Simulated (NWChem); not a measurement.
System meant: AlNH6O3; SMILES of its parts N.[OH][Al]([OH])[OH]

Input file for NWChem:

```
start job
memory heap 200 mb stack 900 mb global 1100 mb
geometry units angstroms noautoz
  Al     0.000136     0.013236    -0.169947
  O      1.694258     0.325127    -0.421985
  H      1.919568     1.094190    -0.959361
  O     -1.095505     1.353144    -0.356804
  H     -1.829781     1.232280    -0.970968
  O     -0.592721    -1.569027    -0.588922
  H     -0.073658    -2.072981    -1.227334
  N     -0.011265    -0.149730     1.857986
  H     -0.394254    -1.054158     2.132652
  H     -0.584005     0.590460     2.263203
  H      0.939665    -0.068583     2.217541
end
basis spherical
  * library def2-svp
end
dft
  xc pbe0
  iterations 4
  mulliken
end
task dft energy
```

End of the output:

```
    Atom       Charge   Shell Charges
 -----------   ------   -------------------------------------------------------
    1 Al  13    12.73   2.00  1.92  0.45  0.16  5.81  0.98  0.63  0.78
    2 O    8     8.29   1.97  0.87  0.62  2.71  2.12  0.01
    3 H    1     0.92   0.56  0.18  0.19
    4 O    8     8.29   1.97  0.87  0.62  2.71  2.12  0.01
    5 H    1     0.92   0.56  0.18  0.19
    6 O    8     8.29   1.97  0.87  0.62  2.71  2.12  0.01
    7 H    1     0.92   0.56  0.18  0.19
    8 N    7     6.94   1.97  0.69  0.41  2.21  1.63  0.03
    9 H    1     0.90   0.58  0.19  0.12
   10 H    1     0.90   0.58  0.19  0.12
   11 H    1     0.90   0.58  0.19  0.12

 center of mass
 --------------
 x =  -0.00143119 y =  -0.00108768 z =  -0.06487741

 moments of inertia (a.u.)
 ------------------
         559.838165266821           0.000000000000           0.000000000000
           0.000000000000         559.764084563617          -0.000000000000
           0.000000000000          -0.000000000000         565.815403995729

     Multipole analysis of the density
     ---------------------------------

     L   x y z        total         alpha         beta         nuclear
     -   - - -        -----         -----         ----         -------
     0   0 0 0     -0.000000    -25.000000    -25.000000     50.000000

     1   1 0 0      0.026234      0.013117      0.013117     -0.000000
     1   0 1 0      0.019616      0.009808      0.009808      0.000000
     1   0 0 1      1.208190      0.604095      0.604095     -0.000000

     2   2 0 0    -27.959740    -92.177135    -92.177135    156.394531
     2   1 1 0      0.005439     -0.000903     -0.000903      0.007245
     2   1 0 1      0.263527     -0.047668     -0.047668      0.358862
     2   0 2 0    -27.965593    -92.196640    -92.196640    156.427687
     2   0 1 1      0.200221     -0.035831     -0.035831      0.271883
     2   0 0 2    -15.715347    -92.696793    -92.696793    169.678238

 ------------------------------------------------------------------------
 dft energy failed                                                                                  0
 ------------------------------------------------------------------------
 ------------------------------------------------------------------------
  current input line :
    24: task dft energy
 ------------------------------------------------------------------------
 ------------------------------------------------------------------------
 This type of error is most commonly associated with calculations not reaching convergence criteria
 ------------------------------------------------------------------------
 For more information see the NWChem manual at https://nwchemgit.github.io

0:dft energy failed:Received an Error in Communication
```

Question: Can this run be used? If not, why, and what is the fix?

Answer: The run did not converge; its last values are not results. Cause: the SCF was allowed too few iterations. This input runs:
```
start job
memory heap 200 mb stack 900 mb global 1100 mb
geometry units angstroms noautoz
  Al     0.000136     0.013236    -0.169947
  O      1.694258     0.325127    -0.421985
  H      1.919568     1.094190    -0.959361
  O     -1.095505     1.353144    -0.356804
  H     -1.829781     1.232280    -0.970968
  O     -0.592721    -1.569027    -0.588922
  H     -0.073658    -2.072981    -1.227334
  N     -0.011265    -0.149730     1.857986
  H     -0.394254    -1.054158     2.132652
  H     -0.584005     0.590460     2.263203
  H      0.939665    -0.068583     2.217541
end
basis spherical
  * library def2-svp
end
dft
  xc pbe0
  iterations 150
  mulliken
end
task dft energy
```
It converges to -525.95499 Ha (PBE0/def2-SVP).
